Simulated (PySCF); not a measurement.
Several species in one continuum solvent.

All values: PBE0/pcSseg-1 (PySCF, non-relativistic), each on one gas-phase PBE0-D3(BJ)/def2-SVP geometry that isn't relaxed in the solvent. The solvent is an IEF-PCM continuum (Bondi radii, 1.10 Å for H, scaled by 1.2). The model holds no explicit solvent molecules, cavitation or dispersion.

Question: Order them by E(solvent) − E(gas) in benzene (ε = 2.271), most negative first (kJ/mol).
A. `[CH2:1]=[CH:2][CH2:3]/[CH:4]=[CH:5]/[B:6]([OH:7])[OH:8]` with C1–C2–C3–C4 -120°, C2–C3–C4–C5 123°, C5–B6–O7–H 0°, C5–B6–O8–H 178°
B. `CC1=PC([SiH3])=C[P-]1`
C. `[CH2:1]=[C:2]=[CH:3][B:4]([O:5][CH3:6])[O:7][CH3:8]` with C2–C3–B4–O5 -179°, C3–B4–O5–C6 0°, C3–B4–O7–C8 -179°
D. `[CH3:1][C@@H:2]1[CH2:3]/[C:4]1=[CH:5]/[B:6]([OH:7])[OH:8]` with C5–B6–O7–H 180°, C5–B6–O8–H 0°

Answer: B (-109.5), A (-15.0), D (-13.1), C (-9.1).

| SMILES | charge | ΔE (kJ/mol) | polarisation term (kJ/mol) | HOMO shift (eV) | dipole gas (D) | dipole solvent (D) | atoms |
| --- | --- | --- | --- | --- | --- | --- | --- |
| Cc1pc([SiH3])c[p-]1 | -1 | -109.5 | -111.1 | -2.28 | – | – | 14 |
| C=CC/C=C/B(O)O | 0 | -15.0 | -15.5 | +0.01 | 1.16 | 1.30 | 17 |
| C[C@@H]1C/C1=C/B(O)O | 0 | -13.1 | -13.5 | -0.03 | 0.83 | 0.95 | 17 |
| C=C=CB(OC)OC | 0 | -9.1 | -9.7 | -0.07 | 1.29 | 1.43 | 17 |

The ion comes first with 109.5 kJ/mol, the neutral species gain 15.0 at most. The polarisation term is half the interaction of the solute with the induced surface charges. No dipole is given for ions, as it depends on the origin.

Time and hardware: 8 timed runs behind this (PBE0/pcSseg-1 NMR shielding; inputs of 14 to 17 atoms) needed 23 to 57 s of wall time each (median 38 s), on one thread of various Arm Neoverse processors. The hosts were shared with other jobs, which can slow a run.
